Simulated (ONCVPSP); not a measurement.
## Mg: ONCV pseudisation with PW91, non-relativistic reference atom.

Input for ONCVPSP 4.0.1:

```
# ATOM AND REFERENCE CONFIGURATION
# atsym  z   nc   nv     iexc    psfile
  Mg 12.00    2    2  -109134      upf
#
#   n    l    f
    1    0    2.00
    2    0    2.00
    2    1    6.00
    3    0    1.00
#
# PSEUDOPOTENTIAL AND OPTIMIZATION
# lmax
    2
#
#   l,   rc,      ep,       ncon, nbas, qcut
    0    1.65    0.00    4    7    5.00
    1    1.20    0.00    3    6   10.00
    2    1.45    0.08    5    9    6.10
#
# LOCAL POTENTIAL
# lloc, lpopt,  rc(5),   dvloc0
    4    3    1.10    2.00
#
# VANDERBILT-KLEINMAN-BYLANDER PROJECTORs
# l, nproj, debl
    0    2    2.70
    1    2    1.10
    2    2    4.00
#
# MODEL CORE CHARGE
# icmod, fcfact, rcfact
    0    0.00    0.00
#
# LOG DERIVATIVE ANALYSIS
# epsh1, epsh2, depsh
   -4.00    5.00    0.02
#
# OUTPUT GRID
# rlmax, drl
    6.00    0.01
#
# TEST CONFIGURATIONS
# ncnf
    4
# nvcnf
#   n    l    f
    2
    2    1    6.00
    3    0    2.00
#
    2
    2    1    6.00
    3    0    0.00
#
    2
    2    1    6.00
    3    0    1.50
#
    3
    2    1    6.00
    3    0    1.00
    3    1    1.00
#
```

Command:

```bash
oncvpspnr.x < Mg.dat > Mg.out
```

Resulting log (shortened: citation, most of the input echo, consistency checks and plot data are left out):

```
ONCVPSP  (Optimized Norm-Conservinng Vanderbilt PSeudopotential)
scalar-relativistic version 4.0.1

#   n    l    f        energy (Ha)
    1    0    2.00    -4.6563984E+01
    2    0    2.00    -3.2592192E+00
    2    1    6.00    -2.0528878E+00
    3    0    1.00    -4.1837872E-01

Reference configufation results
  iterations    28
  all-electron total energy (Ha)   -1.99766397D+02

Begin loop to  construct optimized pseudo wave functions
and semi-local pseudopoentials for all angular momenta

   Wellstate for l =  0  n =  5
     eigenvalue =   2.2816
     asymptotic potential =   2.7816
     half-point radius =  3.4936

Calculating optimized projector #   1

 for l=   0

    Fraction of norm inside rc  0.113837
    Optimizing pswf for qcut=   4.99 a_B^-1,  ecut=  12.46 Ha

optimize: ERROR ps0norm > uunorm, code will stop
```

oncvpspnr.x prints “scalar-relativistic version” in its banner although the run is non-relativistic.

The run stopped because the continuity conditions at rc already need more norm inside rc than the all-electron wave has, so norm conservation cannot be met.

The run took about 0.27 s on one core of a shared server CPU.
